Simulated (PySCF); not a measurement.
**NMR data sheet: C7H10O2Si**

* Formula: C7H10O2Si
* SMILES: Cc1cc(O)cc(O[SiH3])c1
* Point group of the computed structure: C1
* Degrees of unsaturation: 4
* Carbon signals: 7
* Proton signals: 6

Bonds (- single, = double, # triple, : aromatic): C1-C2, C2:C3, C3:C4, C4-O5, C4:C6, C6:C7, C7-O8, O8-Si9, C7:C10, C10:C2. C1 carries H11, H12, H13; C3 carries H14; O5 carries H15; C6 carries H16; Si9 carries H17, H18, H19; C10 carries H20.

Fast rotation and ring inversion assumed for equivalent nuclei, non-relativistic Hamiltonian, isolated molecule, single conformer. Geometry: GFN2-xTB; σ from GIAO-PBE0/pcSseg-1; PySCF 2.14.0 with density-fitted response routines.

Referencing at the same level of theory: TMS for $^{1}$H, $^{13}$C, $^{29}$Si; H2O for $^{17}$O.

```tsv
carbon	δC, type	δH (multiplicity)	HMBC from (2–3 bonds)	span of the C tensor (ppm)
C1	23.9, CH3	2.40 (s)	H14, H20	47
C2	147.4, C	–	H14, H20, H11/H12/H13	235
C3	112.7, CH	6.66 (s)	H20, H16, H11/H12/H13	164
C4	164.3, C	–	H14, H16	183
C6	100.5, CH	5.73 (s)	H14, H20	128
C7	162.7, C	–	H20, H16, H17/H18/H19	180
C10	117.6, CH	6.60 (s)	H14, H16, H11/H12/H13	158
```

Other nuclei:
```tsv
atoms	nucleus	environment	δ (ppm)	σ (ppm)
H17/H18/H19	$^{1}$H	hydrogen on a silicon bonded to O	5.11	26.61
H15	$^{1}$H	hydrogen on a phenol-type oxygen	4.14	27.57
Si9	$^{29}$Si	silicon bonded to O, 3 H	-45.4	394.5
O5	$^{17}$O	phenol-type oxygen	125.9	210.2
O8	$^{17}$O	oxygen bonded to C, Si	91.2	244.9
```

- Carbon types of the structure: 3 × C, 3 × CH, 1 × CH3, leaving 4 H on heteroatoms.
- δC 164.3, 162.7: aromatic carbon bearing oxygen; an ipso carbon deshielded by its heteroatom.
- δC 147.4: substituted aromatic carbon.
- δC 117.6, 112.7, 100.5: aromatic CH; resonance donation from the substituent shields this position.
- δC 23.9: methyl carbon on an aromatic ring; a saturated carbon with 1 carbon neighbour and no heteroatom attached.
- δH 2.40: hydrogen on a methyl carbon on an aromatic ring; benzylic-type position, deshielded by the ring.

OH and NH positions are those of a molecule without intermolecular hydrogen bonds; in solution they move with solvent, concentration and temperature, and exchange usually removes their couplings. Shifts are as computed. Against solution values, carbons near 30 ppm lie about +3 ppm off and those near 130 ppm about +5 ppm. Of 1309 compounds with measured shifts, 239 miss one by over three times the rms of a fit or turn the order of signals round; such compounds aren't used in these exercises. Experimental scales use liquid or dissolved standards, which lie at an offset from isolated H2O (liquid H2O: subtract about 36 ppm). Multiplicities follow the n + 1 count of equivalent neighbours, as no J values were calculated; m marks all less simple cases, F and P coupling included.

Run time: the PBE0/pcSseg-1 NMR shielding run behind this (20 atoms in its input) needed 50 s of wall time on one thread of Arm Neoverse V1, with a peak memory of 1.1 GiB. The host was shared with other jobs.
